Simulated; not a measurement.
Reaction (cleavage of the Si–Si bond): `O/C=C/[SiH2][SiH3]` + `C=NC=N` → `C=N/C=N/[SiH3]` + `O/C=C/[SiH3]`

Isolated molecules relaxed with PBE0-D4/def2-TZVP; ΔE leaves out vibrations. CCSD(T)/CBS adds triple-zeta CCSD(T) − MP2 to the extrapolated MP2 energy (def2 sets, frozen cores). Double bonds are as drawn, so ΔE can hold a change between cis and trans. Functionals use def2-TZVPP. Each species was taken in one conformer, which may not be the lowest.

| level | ΔE (kJ/mol) |
| --- | --- |
| ωB97X-V | -43.7 |
| CCSD/CBS(def2) | -44.1 |

Problem. What does CCSD(T)/CBS give? (Best estimate.)

Solution. The program gave: -42.2 kJ/mol. The listed levels differ from it by -1.5, -1.9 kJ/mol.

Largest T1 diagnostic among the species: 0.015.

From PBE to PBE0 (25 % exact exchange), in def2-TZVPP and without D4, ΔE moves by −4.1 kJ/mol. In def2-TZVPP, CCSD(T) changes the Hartree–Fock value by +19.2 kJ/mol (the triples alone add +2.0 kJ/mol) and MP2 changes it by +7.8 kJ/mol.

CCSD(T)/CBS has its own doubt, a few kJ/mol and more with outer-core shells, so smaller differences from it don't rank the levels.

Wall times of runs on species here (8 to 13 atoms): PBE0-D4/def2-TZVPP single point (4 runs), 1.2 to 2.9 s each; CCSD(T)/def2-TZVPP single point (4 runs), 28 s to 2.2 min each. They ran on 2 to 4 threads of various AMD EPYC, Arm Neoverse and Intel Xeon processors (where recorded). Some hosts were shared, so the times are rough. The program was a development build.
